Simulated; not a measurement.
Spin polarisation of the 4f7 shell in Eu+. Start: [Xe] 4f(up 3.5, down 3.5) 6s(up 0.5, down 0.5); electrons of 4f are moved from spin down to spin up, other shells keep equal spins. Calculated with a radial shooting solver on a logarithmic mesh with Libxc functionals: scalar-relativistic Kohn-Sham, BLYP, spin-polarised, spherical densities, finite nucleus; Fermi nuclear charge, rms radius of each element as measured or else 0.836 A^(1/3) + 0.57 fm. Estimate the energy gained and the exchange splitting at a moment of 7 Bohr magnetons.

Answer. At moment 7 the spin-polarisation energy is -8.203 eV and the 4f exchange splitting 4.600 eV, that is 0.657 eV per Bohr magneton; E = -I m^2/4 would give I = 0.670 eV.

Of two timed runs behind this, the shorter took 0.21 s of wall time and the longer 0.22 s, on one thread (processor not recorded).
